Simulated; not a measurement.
Reactions of C₂H₅AlCl₂O (`CC[O][Al]([Cl])[Cl]`).

Calculated with an electronic-structure code (gas phase, PBE0-D4/def2-TZVP geometries, no zero-point term in ΔE). CCSD(T)/CBS is the MP2 limit (def2-TZVPP, def2-QZVPP) plus CCSD(T) − MP2 in def2-TZVPP, frozen cores. This one scheme is used for every species. Functionals use def2-TZVPP. B3LYP here is the variant with VWN-RPA as its local correlation; programs differ in this. No spin–orbit coupling; open shells (•) take unrestricted orbitals. For Ga, Ge outer-core shells are correlated without core-valence functions, which leaves a few kJ/mol of doubt a bond. Scalar relativity is left out up to krypton. One conformer a species, not always the lowest.

| reaction | CCSD(T)/CBS(def2) (kJ/mol) |
| --- | --- |
| `CC[O][Al]([Cl])[Cl]` + CH₃OH → `C[O][Al]([Cl])[Cl]` + `CCO` | ? |
| `CC[O][Al]([Cl])[Cl]` + H₂S → `[SH][Al]([Cl])[Cl]` + `CCO` | 22 |
| `CC[O][Al]([Cl])[Cl]` → `[Cl][Al][Cl]`• + `CC[O]`• | 503 |
| `CC[O][Al]([Cl])[Cl]` + CH₃OH → `CCOC` + `[OH][Al]([Cl])[Cl]` | -19 |
| `CC[O][Al]([Cl])[Cl]` → `C[O][Al]([Cl])[Cl]` + `[CH2]` (triplet) | ? |
| `CC[O][Al]([Cl])[Cl]` + `N=C=O` → `O=C=[N][Al]([Cl])[Cl]` + `CCO` | -4 |
| `CC[O][Al]([Cl])[Cl]` + `[BH2][GaH][OH]` → `[BH2][GaH][O]CC` + `[OH][Al]([Cl])[Cl]` | -4 |
| `CC[O][Al]([Cl])[Cl]` + `[CH3][GeH]([SH])[Cl]` → `C[S][GeH]([CH3])[Cl]` + `C[O][Al]([Cl])[Cl]` | 32 |
| `CC[O][Al]([Cl])[Cl]` + H₂O → `[OH][Al]([Cl])[Cl]` + `CCO` | ? |
| `CC[O][Al]([Cl])[Cl]` → `[Cl][AlH][Cl]` + `CC=O` | 217 |

Q: Fill in the missing values. (An estimate is asked.)

A: The calculation gave: `CC[O][Al]([Cl])[Cl]` + CH₃OH → `C[O][Al]([Cl])[Cl]` + `CCO`: +2.2 kJ/mol; `CC[O][Al]([Cl])[Cl]` → `C[O][Al]([Cl])[Cl]` + `[CH2]` (triplet): +449.7 kJ/mol; `CC[O][Al]([Cl])[Cl]` + H₂O → `[OH][Al]([Cl])[Cl]` + `CCO`: +2.6 kJ/mol.

Largest T1 diagnostic: 0.018, for `CC[O]`•.

Wall-clock times of runs on species here (3 to 13 atoms): PBE0-D4/def2-TZVPP single point (20 runs), 0.2 to 12 s each on 2 to 4 threads, plus one NVIDIA H100 GPU for 2 of the runs; PBE0-D4/def2-TZVP vibrational analysis (19 runs), 0.8 s to 5.2 min each on 2 to 4 threads, plus one NVIDIA H100 GPU for 2 of the runs. They ran on various AMD EPYC, Arm Neoverse and Intel Xeon processors (where recorded). Some hosts and some GPUs were shared with other jobs. The program was a development build.
